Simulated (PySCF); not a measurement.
PySCF input file for ClF3H2Si2, SMILES F[Si](F)(F)[SiH2]Cl, r2SCAN/def2-TZVP. The structure is a stationary point at B3LYP-D3(BJ)/def2-SVP. This is a generated structure with no PubChem entry under its InChIKey; it may be hypothetical. One conformer was computed; it need not be the lowest.

```python
import numpy as np
from pyscf import gto, scf, dft, lo
from pyscf.data import radii
from pyscf.prop.polarizability import rks as pol

mol = gto.M(
    atom='''
    Si   -0.05381957   -1.06888587   -0.00000000
    F     1.02865497   -2.26274811    0.00000000
    F    -0.98543053   -1.26576317   -1.29719233
    F    -0.98543055   -1.26576316    1.29719233
    Si    0.99991193    1.01001238    0.00000001
    Cl   -0.49640847    2.45097377   -0.00000000
    H     1.83675293    1.15307241    1.21924797
    H     1.83675295    1.15307241   -1.21924797
    ''',
    basis='def2-TZVP',
    charge=0,
    spin=0,
    symmetry=True,
    max_memory=1600,
    verbose=4,
)
mf = dft.RKS(mol, xc='r2scan').density_fit(auxbasis='def2-universal-jkfit')
mf.grids.level = 4
mf.conv_tol = 1e-10
mf.max_cycle = 100
mf.kernel()
mf.analyze()

# [left out here: the lines that compute and print the populations, bond orders and multipoles]
```

Output:

```
[...]
MO #157 (A' #98), energy= 3.3406655710088 occ= 0
MO #158 (A" #60), energy= 3.34223413645389 occ= 0
MO #159 (A' #99), energy= 3.36426431235657 occ= 0
MO #160 (A' #100), energy= 3.53540799094338 occ= 0
MO #161 (A' #101), energy= 3.76091587109117 occ= 0
MO #162 (A" #61), energy= 3.76261513221356 occ= 0
MO #163 (A' #102), energy= 4.00405686455692 occ= 0
MO #164 (A" #62), energy= 4.07255710277363 occ= 0
MO #165 (A' #103), energy= 4.08639553757947 occ= 0
MO #166 (A" #63), energy= 6.14688483988214 occ= 0
MO #167 (A' #104), energy= 6.17024099015411 occ= 0
MO #168 (A' #105), energy= 6.21938941655608 occ= 0
MO #169 (A" #64), energy= 6.23748136887089 occ= 0
MO #170 (A' #106), energy= 6.24685345771212 occ= 0
MO #171 (A' #107), energy= 6.30892556211076 occ= 0
MO #172 (A" #65), energy= 6.89963645777347 occ= 0
MO #173 (A' #108), energy= 6.91670361184624 occ= 0
MO #174 (A" #66), energy= 6.91710551311511 occ= 0
MO #175 (A" #67), energy= 6.93400466272252 occ= 0
MO #176 (A' #109), energy= 6.93427897615465 occ= 0
MO #177 (A" #68), energy= 6.93556922493123 occ= 0
MO #178 (A' #110), energy= 6.93608742960595 occ= 0
MO #179 (A" #69), energy= 6.93622232799727 occ= 0
MO #180 (A' #111), energy= 6.94190289343699 occ= 0
MO #181 (A" #70), energy= 6.95960650579168 occ= 0
MO #182 (A' #112), energy= 6.96066976770672 occ= 0
MO #183 (A' #113), energy= 6.9709703313239 occ= 0
MO #184 (A" #71), energy= 6.99498570914495 occ= 0
MO #185 (A' #114), energy= 6.99627557219679 occ= 0
MO #186 (A" #72), energy= 6.99930347567506 occ= 0
MO #187 (A' #115), energy= 7.00990567469118 occ= 0
MO #188 (A" #73), energy= 7.02483806698921 occ= 0
MO #189 (A' #116), energy= 7.02579147803274 occ= 0
MO #190 (A' #117), energy= 7.12031995800912 occ= 0
MO #191 (A" #74), energy= 7.33734627655015 occ= 0
MO #192 (A' #118), energy= 7.34311003719136 occ= 0
MO #193 (A" #75), energy= 8.29938718178335 occ= 0
MO #194 (A' #119), energy= 8.31878389809026 occ= 0
MO #195 (A" #76), energy= 8.32042446490644 occ= 0
MO #196 (A" #77), energy= 8.38972358007461 occ= 0
MO #197 (A' #120), energy= 8.39099126972644 occ= 0
MO #198 (A' #121), energy= 8.43614889838384 occ= 0
MO #199 (A' #122), energy= 8.60780981535724 occ= 0
MO #200 (A" #78), energy= 8.6377854464429 occ= 0
MO #201 (A' #123), energy= 8.63989134467576 occ= 0
MO #202 (A" #79), energy= 8.67049387424444 occ= 0
MO #203 (A' #124), energy= 8.67074484849152 occ= 0
MO #204 (A" #80), energy= 8.72325295913697 occ= 0
MO #205 (A' #125), energy= 8.72494753592557 occ= 0
MO #206 (A' #126), energy= 8.91721358882639 occ= 0
MO #207 (A" #81), energy= 8.91922467927494 occ= 0
MO #208 (A' #127), energy= 10.4495022431353 occ= 0
MO #209 (A' #128), energy= 10.7703654358113 occ= 0
MO #210 (A" #82), energy= 10.773569848366 occ= 0
MO #211 (A' #129), energy= 11.2330543760427 occ= 0
MO #212 (A' #130), energy= 11.411768783765 occ= 0
MO #213 (A' #131), energy= 24.9083957380653 occ= 0
MO #214 (A' #132), energy= 56.9134070719668 occ= 0
MO #215 (A" #83), energy= 56.9703416103997 occ= 0
MO #216 (A' #133), energy= 56.97772001034 occ= 0
 ** Mulliken pop on meta-lowdin orthogonal AOs  **
 ** Mulliken pop  **
pop of  0 Si 1s           1.99998
pop of  0 Si 2s           1.99974
pop of  0 Si 3s           0.86226
pop of  0 Si 4s           0.01002
pop of  0 Si 5s           0.00059
pop of  0 Si 2px          1.99991
pop of  0 Si 2py          1.99991
pop of  0 Si 2pz          1.99991
pop of  0 Si 3px          0.47390
pop of  0 Si 3py          0.63482
pop of  0 Si 3pz          0.40785
pop of  0 Si 4px          0.01377
pop of  0 Si 4py          0.01630
pop of  0 Si 4pz          0.01332
pop of  0 Si 5px          0.00239
pop of  0 Si 5py          0.00119
pop of  0 Si 5pz          0.00261
pop of  0 Si 6px          0.00015
pop of  0 Si 6py          0.00007
pop of  0 Si 6pz          0.00018
pop of  0 Si 3dxy         0.01802
pop of  0 Si 3dyz         0.01334
pop of  0 Si 3dz^2        0.01784
pop of  0 Si 3dxz         0.01143
pop of  0 Si 3dx2-y2      0.01617
pop of  0 Si 4dxy         0.00489
pop of  0 Si 4dyz         0.00333
pop of  0 Si 4dz^2        0.00472
pop of  0 Si 4dxz         0.00575
pop of  0 Si 4dx2-y2      0.00357
pop of  0 Si 4f-3         0.00100
pop of  0 Si 4f-2         0.00166
pop of  0 Si 4f-1         0.00039
pop of  0 Si 4f+0         0.00216
pop of  0 Si 4f+1         0.00110
pop of  0 Si 4f+2         0.00050
pop of  0 Si 4f+3         0.00119
pop of  1 F 1s            1.99996
pop of  1 F 2s            1.84772
pop of  1 F 3s            0.00213
pop of  1 F 4s            0.00046
pop of  1 F 5s            0.00006
pop of  1 F 2px           1.85913
pop of  1 F 2py           1.84337
pop of  1 F 2pz           1.91354
pop of  1 F 3px           0.00141
pop of  1 F 3py           0.00154
pop of  1 F 3pz           0.00120
pop of  1 F 4px           0.00103
pop of  1 F 4py           0.00098
pop of  1 F 4pz           0.00035
pop of  1 F 3dxy          0.00369
pop of  1 F 3dyz          0.00122
pop of  1 F 3dz^2         0.00127
pop of  1 F 3dxz          0.00094
pop of  1 F 3dx2-y2       0.00211
pop of  1 F 4dxy          0.00070
pop of  1 F 4dyz          0.00021
pop of  1 F 4dz^2         0.00025
pop of  1 F 4dxz          0.00017
pop of  1 F 4dx2-y2       0.00037
pop of  1 F 4f-3          0.00008
pop of  1 F 4f-2          0.00004
pop of  1 F 4f-1          0.00004
pop of  1 F 4f+0          0.00003
pop of  1 F 4f+1          0.00003
pop of  1 F 4f+2          0.00000
pop of  1 F 4f+3          0.00009
pop of  2 F 1s            1.99996
pop of  2 F 2s            1.84686
pop of  2 F 3s            0.00205
pop of  2 F 4s            0.00046
pop of  2 F 5s            0.00006
pop of  2 F 2px           1.86966
pop of  2 F 2py           1.91447
pop of  2 F 2pz           1.82957
pop of  2 F 3px           0.00102
pop of  2 F 3py           0.00265
pop of  2 F 3pz           0.00064
pop of  2 F 4px           0.00075
pop of  2 F 4py           0.00034
pop of  2 F 4pz           0.00124
pop of  2 F 3dxy          0.00082
pop of  2 F 3dyz          0.00149
pop of  2 F 3dz^2         0.00258
pop of  2 F 3dxz          0.00350
pop of  2 F 3dx2-y2       0.00096
pop of  2 F 4dxy          0.00015
pop of  2 F 4dyz          0.00027
pop of  2 F 4dz^2         0.00046
pop of  2 F 4dxz          0.00066
pop of  2 F 4dx2-y2       0.00017
pop of  2 F 4f-3          0.00001
pop of  2 F 4f-2          0.00004
pop of  2 F 4f-1          0.00003
pop of  2 F 4f+0          0.00005
pop of  2 F 4f+1          0.00012
pop of  2 F 4f+2          0.00006
pop of  2 F 4f+3          0.00001
pop of  3 F 1s            1.99996
pop of  3 F 2s            1.84686
pop of  3 F 3s            0.00205
pop of  3 F 4s            0.00046
pop of  3 F 5s            0.00006
pop of  3 F 2px           1.86966
pop of  3 F 2py           1.91447
pop of  3 F 2pz           1.82957
pop of  3 F 3px           0.00102
pop of  3 F 3py           0.00265
pop of  3 F 3pz           0.00064
pop of  3 F 4px           0.00075
pop of  3 F 4py           0.00034
pop of  3 F 4pz           0.00124
pop of  3 F 3dxy          0.00082
pop of  3 F 3dyz          0.00149
pop of  3 F 3dz^2         0.00258
pop of  3 F 3dxz          0.00350
pop of  3 F 3dx2-y2       0.00096
pop of  3 F 4dxy          0.00015
pop of  3 F 4dyz          0.00027
pop of  3 F 4dz^2         0.00046
pop of  3 F 4dxz          0.00066
pop of  3 F 4dx2-y2       0.00017
pop of  3 F 4f-3          0.00001
pop of  3 F 4f-2          0.00004
pop of  3 F 4f-1          0.00003
pop of  3 F 4f+0          0.00005
pop of  3 F 4f+1          0.00012
pop of  3 F 4f+2          0.00006
pop of  3 F 4f+3          0.00001
pop of  4 Si 1s           1.99998
pop of  4 Si 2s           1.99976
pop of  4 Si 3s           1.10771
pop of  4 Si 4s           0.00483
pop of  4 Si 5s           0.00022
pop of  4 Si 2px          1.99989
pop of  4 Si 2py          1.99989
pop of  4 Si 2pz          1.99990
pop of  4 Si 3px          0.74090
pop of  4 Si 3py          0.75410
pop of  4 Si 3pz          0.89437
pop of  4 Si 4px          0.01255
pop of  4 Si 4py          0.01252
pop of  4 Si 4pz          0.01116
pop of  4 Si 5px          0.00038
pop of  4 Si 5py          0.00053
pop of  4 Si 5pz          0.00037
pop of  4 Si 6px          0.00002
pop of  4 Si 6py          0.00001
pop of  4 Si 6pz          0.00003
pop of  4 Si 3dxy         0.01056
pop of  4 Si 3dyz         0.00477
pop of  4 Si 3dz^2        0.00899
pop of  4 Si 3dxz         0.01140
pop of  4 Si 3dx2-y2      0.01302
pop of  4 Si 4dxy         0.00184
pop of  4 Si 4dyz         0.00053
pop of  4 Si 4dz^2        0.00127
pop of  4 Si 4dxz         0.00296
pop of  4 Si 4dx2-y2      0.00135
pop of  4 Si 4f-3         0.00076
pop of  4 Si 4f-2         0.00039
pop of  4 Si 4f-1         0.00044
pop of  4 Si 4f+0         0.00038
pop of  4 Si 4f+1         0.00197
pop of  4 Si 4f+2         0.00023
pop of  4 Si 4f+3         0.00156
pop of  5 Cl 1s           1.99999
pop of  5 Cl 2s           1.99978
pop of  5 Cl 3s           1.86348
pop of  5 Cl 4s           0.00099
pop of  5 Cl 5s           0.00016
pop of  5 Cl 2px          1.99993
pop of  5 Cl 2py          1.99993
pop of  5 Cl 2pz          1.99994
pop of  5 Cl 3px          1.71947
pop of  5 Cl 3py          1.73125
pop of  5 Cl 3pz          1.93022
pop of  5 Cl 4px          0.00253
pop of  5 Cl 4py          0.00227
pop of  5 Cl 4pz          0.00184
pop of  5 Cl 5px          0.00032
pop of  5 Cl 5py          0.00027
pop of  5 Cl 5pz          0.00017
pop of  5 Cl 6px          0.00020
pop of  5 Cl 6py          0.00014
pop of  5 Cl 6pz          0.00012
pop of  5 Cl 3dxy         0.00862
pop of  5 Cl 3dyz         0.00187
pop of  5 Cl 3dz^2        0.00310
pop of  5 Cl 3dxz         0.00183
pop of  5 Cl 3dx2-y2      0.00401
pop of  5 Cl 4dxy         0.00037
pop of  5 Cl 4dyz         0.00030
pop of  5 Cl 4dz^2        0.00016
pop of  5 Cl 4dxz         0.00018
pop of  5 Cl 4dx2-y2      0.00052
pop of  5 Cl 4f-3         0.00045
pop of  5 Cl 4f-2         0.00021
pop of  5 Cl 4f-1         0.00019
pop of  5 Cl 4f+0         0.00013
pop of  5 Cl 4f+1         0.00020
pop of  5 Cl 4f+2         0.00001
pop of  5 Cl 4f+3         0.00043
pop of  6 H 1s            1.05548
pop of  6 H 2s            0.00471
pop of  6 H 3s            0.00077
pop of  6 H 2px           0.00122
pop of  6 H 2py           0.00021
pop of  6 H 2pz           0.00291
pop of  7 H 1s            1.05548
pop of  7 H 2s            0.00471
pop of  7 H 3s            0.00077
pop of  7 H 2px           0.00122
pop of  7 H 2py           0.00021
pop of  7 H 2pz           0.00291
 [note: PySCF takes these on meta-Lowdin orbitals]
 ** Mulliken atomic charges  **
charge of    0Si =      1.45408
charge of    1F =     -0.48412
charge of    2F =     -0.48112
charge of    3F =     -0.48112
charge of    4Si =      0.39845
charge of    5Cl =     -0.27556
charge of    6H =     -0.06530
charge of    7H =     -0.06530
Dipole moment(X, Y, Z, Debye):  1.63483,  1.04249, -0.00000
Mulliken charges [ 0.8949 -0.3003 -0.2963 -0.2963  0.2419 -0.2366 -0.0037 -0.0037] spin [0. 0. 0. 0. 0. 0. 0. 0.]
lowdin charges [-0.1468  0.0225  0.027   0.027  -0.0966  0.2164 -0.0248 -0.0248] spin [0. 0. 0. 0. 0. 0. 0. 0.]
meta_lowdin charges [ 1.4541 -0.4841 -0.4811 -0.4811  0.3984 -0.2756 -0.0653 -0.0653] spin [0. 0. 0. 0. 0. 0. 0. 0.]
IAO charges [ 1.577  -0.5214 -0.5181 -0.5181  0.475  -0.301  -0.0967 -0.0967] spin [0. 0. 0. 0. 0. 0. 0. 0.]
bond order Si1-F2: Mayer 1.121, Wiberg (Lowdin) 1.723
bond order Si1-F3: Mayer 1.130, Wiberg (Lowdin) 1.730
bond order Si1-F4: Mayer 1.130, Wiberg (Lowdin) 1.730
bond order Si1-Si5: Mayer 0.911, Wiberg (Lowdin) 1.046
bond order Si5-Cl6: Mayer 1.143, Wiberg (Lowdin) 1.838
bond order Si5-H7: Mayer 0.921, Wiberg (Lowdin) 0.939
bond order Si5-H8: Mayer 0.921, Wiberg (Lowdin) 0.939
dipole / D [ 1.6348  1.0425 -0.    ] traceless quadrupole (Buckingham) / D A [[ 2.9877  2.0272 -0.    ]
 [ 2.0272 -3.4528 -0.    ]
 [-0.     -0.      0.4651]]
ESP charges [ 0.7409 -0.2293 -0.2363 -0.2363 -0.1064 -0.059   0.0632  0.0632]
Isotropic polarizability 59.7536043509
Polarizability anisotropy 14.3207298045
 [note: both in bohr^3; this anisotropy is taken from the diagonal elements alone and leaves out xy = -2.81, so it depends on the axes and is below the full, rotation-invariant anisotropy]
```

The calculation finished and met its thresholds.

Cost: roughly 5 core-minutes.
